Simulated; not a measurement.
CH₃AlZn, SMILES `[CH2]1[AlH][Zn]1`. The species carries charge 0 and has multiplicity 1.

Cartesian coordinates in Å:
```
C -0.266 -0.306 0.669
Al 0.085 0.098 -1.143
Zn 1.722 0.736 0.573
H -1.277 -0.368 1.084
H 0.358 -1.097 1.111
H -0.622 0.937 -2.295
```

Q: List the harmonic frequencies (cm⁻¹, unscaled) at PBE0-D4/def2-TZVP. (An estimate is asked.)

A: The calculation gave: 119, 242, 337, 460, 562, 640, 715, 750, 1369, 1894, 3021, 3104.

Q: Is this a minimum?

A: Yes, all 12 modes are real.

Q: Give the ideal-gas thermochemistry at 298.15 K and 1 bar (rigid rotor, harmonic oscillator; point group C1, symmetry number 1).

A: Zero-point energy 79.0 kJ/mol; H(298) − E = 95.1 kJ/mol; entropy 307.6 J/(mol·K), of which translation 167.2, rotation 105.3, vibration 35.0; G(298) − E = 3.4 kJ/mol.

Q: And at 400, 500, 600, 800 and 1000 K?

A: 
```
T (K)  H − E (kJ/mol)  S (J/mol/K)  G − E (kJ/mol)
  400           103.5        331.5           -29.1
  500           112.4        351.5           -63.3
  600           122.0        368.9           -99.4
  800           142.4        398.3          -176.2
 1000           164.2        422.5          -258.3
```

Wall times of runs on this molecule (6 atoms): PBE0-D4/def2-TZVP relaxation, 27 s; PBE0-D4/def2-TZVP vibrational analysis, 78 s. They ran on 2 threads of Arm Neoverse V1. The hosts were shared, so the times are rough. The program was a development build.
